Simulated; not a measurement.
[W(OAc)(CO)5]- (C7H3O7W⁻). Total charge -1; triplet. Geometry PBE-D4/def2-SVP; atoms count from 1.

Cartesian coordinates in Å:
```
W 0.3191 -0.3635 1.1141
O -0.7475 -0.0022 -0.7058
C -0.4518 0.7769 -1.7212
C -1.1418 0.3322 -3.0153
O 0.2902 1.7590 -1.6877
H -0.9529 1.0646 -3.8221
H -2.2314 0.2128 -2.8506
H -0.7512 -0.6622 -3.3163
C 1.1980 -0.1617 2.9105
O 1.7178 -0.0069 3.9569
C 0.9321 -2.2840 0.6163
O 1.3332 -3.3775 0.4210
C -0.3068 1.6120 1.6130
O -0.5401 2.6688 2.0671
C -1.4120 -1.0902 1.9502
O -2.3816 -1.5102 2.4617
C 2.0491 0.3378 0.2172
O 3.0776 0.6945 -0.2091
```

In the def2 sets W takes a core potential; there is no spin–orbit coupling. The highest occupied level of the charge -1 triplet lies above zero (up to 0.13 eV). It is a level of α spin, whose loss leaves a doublet; that state wasn't run at this geometry and level. The electron is either unbound and held by the finite basis, or the level is raised by self-interaction error. At PBE0-D4/def2-SVP a singlet of charge -1 lies 2.37 eV below the triplet, each at its own geometry.

Problem. Estimate the Mulliken populations from the PBE0/def2-SVP orbitals of the program.

Solution. 
```tsv
atom	charge (e)	spin (α − β)	d electrons
W1	-0.04	0.65	4.95
O2	-0.43	0.11	–
C3	0.23	-0.01	–
C4	-0.07	0.00	–
O5	-0.32	0.02	–
H6	0.03	0.00	–
H7	0.04	0.00	–
H8	0.05	0.00	–
C9	-0.06	0.13	–
O10	-0.18	0.14	–
C11	0.00	0.28	–
O12	-0.18	0.17	–
C13	0.11	0.23	–
O14	-0.16	0.12	–
C15	0.12	0.06	–
O16	-0.16	0.03	–
C17	0.16	0.05	–
O18	-0.14	0.02	–
```
Mulliken values and Mayer orders depend strongly on the basis.

Problem. Where does the spin sit?

Solution. Summed by element: W 0.65, O 0.60, C 0.74, H 0.00, of 2 unpaired in all. Largest on single atoms: W1 0.65, C11 0.28, C13 0.23.

Problem. And the Mayer bond orders between bonded heavy atoms (over 0.3)?

Solution. W1–O2 0.62 (2.14 Å); W1–C9 1.00 (2.01 Å); W1–C11 0.91 (2.08 Å); W1–C13 0.77 (2.13 Å); W1–C15 0.93 (2.06 Å); W1–C17 0.90 (2.07 Å); O2–C3 1.27 (1.31 Å); C3–C4 1.00 (1.53 Å); C3–O5 1.93 (1.23 Å); C9–O10 2.19 (1.18 Å); C11–O12 2.21 (1.18 Å); C13–O14 2.25 (1.17 Å); C15–O16 2.25 (1.17 Å); C17–O18 2.29 (1.17 Å).
